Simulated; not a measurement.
Ds XIV, configuration [Hg] 5f(5/2: 5, 7/2: 8) 6p(1/2: 2, 3/2: 2) (not the ground configuration).

All-electron calculation, Dirac Kohn-Sham, BLYP, spin-unpolarised, spherical densities, finite nucleus; Fermi nuclear charge, rms radius 6.05 fm (estimated from 0.836 A^(1/3) + 0.57 fm). Program: a radial shooting solver on a logarithmic mesh with Libxc functionals.

Energy parts (hartree):
total: -45015.6673
kinetic: 62986.5349
electron-nucleus: -122684.8679
Hartree: 15353.4216
exchange-correlation: -670.7558

Orbitals (lengths in bohr, moments of r in powers of bohr; <r^-3> diverges for s and p1/2; r(90%) holds 90 % of the orbital's charge):
orbital  occ.  eigenvalue (hartree)      <r^2>  r(90%)  <r^-3>  <1/r>
1s1/2       2             -6704.270  0.0001504  0.0193       -  177.5
2s1/2       2             -1356.436   0.002141  0.0673       -  47.26
2p1/2       2             -1321.309   0.001388  0.0569       -  47.81
2p3/2       4             -961.6577   0.002536  0.0743   69100  28.14
3s1/2       2             -367.3247    0.01411   0.164       -  16.64
3p1/2       2             -350.0695    0.01234   0.156       -  16.68
3p3/2       4             -263.4943    0.01830   0.188   18620  11.44
3d3/2       4             -236.2476    0.01342   0.166    3370  11.34
3d5/2       6             -221.1047    0.01494   0.175    2278  10.53
4s1/2       2             -109.4400    0.06353   0.340       -  7.089
4p1/2       2             -101.0210    0.06171   0.338       -  7.015
4p3/2       4             -76.53592    0.08593   0.396    5411  5.232
4d3/2       4             -63.36442    0.08183   0.393   955.0  5.064
4d5/2       6             -59.32952    0.08878   0.409   622.8  4.776
4f5/2       6             -42.02145    0.07655   0.392   168.4  4.560
4f7/2       8             -40.84299    0.07962   0.400   153.1  4.452
5s1/2       2             -33.67645     0.2470   0.661       -  3.274
5p1/2       2             -29.94657     0.2568   0.678       -  3.173
5p3/2       4             -23.00251     0.3538   0.795    1530  2.484
5d3/2       4             -17.53551     0.4004   0.856   243.4  2.284
5d5/2       6             -16.53053     0.4342   0.891   155.7  2.167
5f5/2       5             -10.08291     0.5846    1.06   31.52  1.816
5f7/2       8              -9.86913     0.6079    1.08   28.27  1.774
6s1/2       2             -12.00896     0.9726    1.31       -  1.502
6p1/2       2             -10.61930      1.081    1.38       -  1.411
6p3/2       2              -8.93716      1.462    1.60   373.4  1.155

The highest occupied level is 6p3/2 at -243.19 eV. The electron density at the nucleus is 2.918e+07 e/bohr^3.

Time and hardware: the run behind this took 0.51 s on one thread (processor not recorded).
